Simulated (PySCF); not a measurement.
**ThOS: from a saddle point downhill**

PySCF 2.14.0, RKS B3LYP, Th Stuttgart RSC 1997 with ECP60, O def2-SVP, S def2-SVP; non-relativistic Hamiltonian with scalar-relativistic core potentials where named; density fitting; no spin-orbit coupling. Relaxed within the symmetry of its start, the geometry (C∞v) is

```xyz
3

Th    0.0000    0.0000    0.1788
O     0.0000    0.0000    2.0512
S     0.0000    0.0000   -2.3236
```

and its lowest harmonic modes are -112, -112, 403, 822 cm⁻¹ (negative: unstable). It was moved along the lowest mode and relaxed again, within the group Cs that the move left.

(1) Where does it end, and how much lower?

(2) How do the contacts change?

(3) Is the end a minimum?

State: singlet.

## Answers

(1) In Cs, 0.484 eV lower, after 11 steps:
```xyz
3

Th   -0.6340    0.0000    0.2397
O     0.5767    0.0000    1.6721
S     0.3708    0.0000   -2.0054
```

(2) 
```
   contact  saddle (Å)  end (Å)
Th1–O2 (O)       1.872    1.876
Th1–S3 (S)       2.502    2.460
```


(3) Yes; lowest modes 134, 425, 839 cm⁻¹.

Timing: 4 timed runs behind this (inputs of 3 atoms) needed 22 to 63 s of wall time each, on 2 threads of Arm Neoverse V1. The hosts were shared with other jobs, which can slow a run.
